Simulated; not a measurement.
Reactions of CH7NSi2, SMILES `CN1[SiH2][SiH2]1`.

Gas-phase electronic energies from the program, PBE0-D4/def2-TZVP geometries. CCSD(T)/CBS adds triple-zeta CCSD(T) − MP2 to the extrapolated MP2 energy (def2 sets, frozen cores). This one scheme is used for every species, atoms too. DFT in def2-TZVPP. No spin–orbit coupling; open shells (•) take unrestricted orbitals. Spin–orbit coupling would lower the free atoms: a little for C, Si. Each species was taken in one conformer, which may not be the lowest.

```json
{"reaction": "`CN1[SiH2][SiH2]1` → `C1N[SiH2][SiH2]1`", "ωB97M-V (kcal/mol)": "-3.4"}
{"reaction": "`CN1[SiH2][SiH2]1` → `[SiH3]C1N[SiH2]1`", "ωB97M-V (kcal/mol)": "14.7"}
{"reaction": "`CN1[SiH2][SiH2]1` → `N[SiH]1C[SiH2]1`", "ωB97M-V (kcal/mol)": "-5.6"}
{"reaction": "`CN1[SiH2][SiH2]1` → C• + 7 H• + N• + 2 Si•", "ωB97M-V (kcal/mol)": "875.2"}
{"reaction": "`CN1[SiH2][SiH2]1` → `N=C([SiH3])[SiH3]`", "ωB97M-V (kcal/mol)": "18.4"}
{"reaction": "`CN1[SiH2][SiH2]1` + `CO[SiH](N)F` → `CN1[SiH2][SiH]1F` + `CO[SiH2]N`", "ωB97M-V (kcal/mol)": "4.0"}
```

(1) Give the CCSD(T)/CBS values in the same order. (An estimate is asked.)

Largest T1 diagnostic: 0.013, for `N=C([SiH3])[SiH3]`.

## Answers

(1) The calculation gave: -3.3, 15.1, -5.5, 872.3, 17.8, 4.1 kcal/mol.

Wall-clock times of runs on species here: CCSD(T)/def2-TZVPP single point (8 runs), 8 s to 9.1 min each. They ran on 2 to 4 threads of various AMD EPYC, Arm Neoverse and Intel Xeon processors (where recorded), plus one NVIDIA H100 GPU for one of the runs. Some shared hosts and GPUs; development build.
